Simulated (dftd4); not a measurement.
C4H12Al2F2, singlet, at a GFN2-xTB geometry (such geometries of metal compounds can be far from the true shape); D4 for r2scan run with dftd4.

The dftd4 input:
```
$ dftd4 mol.xyz --func r2scan --charge 0 --json dftd4.json --noedisp

# file mol.xyz
20

Al     1.43967020    -0.01362501     0.01949163
Al    -1.43920895     0.01310938    -0.01903581
F      0.01185166     1.16685794     0.00427857
C      2.18634289    -0.02659944     1.85547841
H      1.90740165    -0.91763179     2.42783060
H      1.87060456     0.83335597     2.45563752
H      3.27852063    -0.00364946     1.83399262
C      2.15181892    -0.01433192    -1.83067662
H      2.83795678    -0.84446631    -2.01856663
H      2.71063360     0.89545855    -2.06741760
H      1.35376688    -0.09271528    -2.57861186
F     -0.01174692    -1.16724441     0.00113466
C     -2.15999064     0.02046430     1.82763452
H     -2.81557277    -0.83147543     2.02728951
H     -2.75395315     0.91251426     2.04490408
H     -1.36377841    -0.01508398     2.58074139
C     -2.17870622     0.02134050    -1.85800141
H     -1.96334345    -0.89847893    -2.41182548
H     -1.79947209     0.84437633    -2.47308341
H     -3.26649274     0.12273712    -1.84214460
```

Output, abridged:

```
                    ____  _____ _____     ____  _  _
      -------------|  _ \|  ___|_   _|---|  _ \| || |------------
     |             | | | | |_    | | ___ | | | | || |_           |
     |             | |_| |  _|   | ||___|| |_| |__   _|          |
     |             |____/|_|     |_|     |____/   |_|            |
     |             ===================================           |
     |            E. Caldeweyher, S. Ehlert & S. Grimme          |
     |          Mulliken Center for Theoretical Chemistry        |
     |                    University of Bonn                     |
      -----------------------------------------------------------

Rational (Becke-Johnson) damping: r2scan-D4-ATM
---------------------
  s6         1.0000
  s8         0.6019
  s9         1.0000
  a1         0.5156
  a2         5.7734
 alp        16.0000
--------------------

Dispersion energy:      -4.4394887914939E-03 Eh

[Info] JSON dump of results written to 'dftd4.json'
```
